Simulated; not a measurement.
Species: Ti V. Configuration: [Ar]. Calculated with a radial shooting solver on a logarithmic mesh with Libxc functionals: scalar-relativistic Kohn-Sham, exchange-only B88, spin-polarised, spherical densities, finite nucleus; Fermi nuclear charge, rms radius 3.5921 fm.

Normalised radial functions P(r) = r R(r), r in bohr:

r,2s,2p,3s
0.007306,0.3804,0.0172,0.1456
0.01039,0.5013,0.0332,0.1917
0.01465,0.6363,0.0624,0.2432
0.02083,0.7743,0.1170,0.2954
0.02963,0.8736,0.2139,0.3320
0.04179,0.8695,0.3721,0.3273
0.05942,0.6729,0.6233,0.2459
0.08382,0.2165,0.9639,0.0620
0.1192,-0.5125,1.3688,-0.2237
0.1681,-1.2970,1.7020,-0.5040
0.239,-1.8039,1.7911,-0.5924
0.3399,-1.6940,1.4946,-0.2807
0.4794,-1.0802,0.9284,0.3730
0.6817,-0.4219,0.3790,0.9968
0.9616,-0.0919,0.0922,1.1024
1.367,-0.0084,0.0102,0.6951
1.929,-0.0003,0.0004,0.2491
2.743,0.0000,0.0000,0.0417

2s: eigenvalue -591.22 eV, 1 radial node at r = 0.0942 bohr, <r> = 0.325 bohr, 90 % of the charge inside 0.505 bohr. 2p: eigenvalue -498.61 eV, 0 radial nodes, <r> = 0.290 bohr, 90 % of the charge inside 0.477 bohr. 3s: eigenvalue -112.52 eV, 2 radial nodes at r = 0.0913, 0.400 bohr, <r> = 0.976 bohr, 90 % of the charge inside 1.45 bohr.

The calculation behind this took 0.13 s on one thread (processor not recorded).
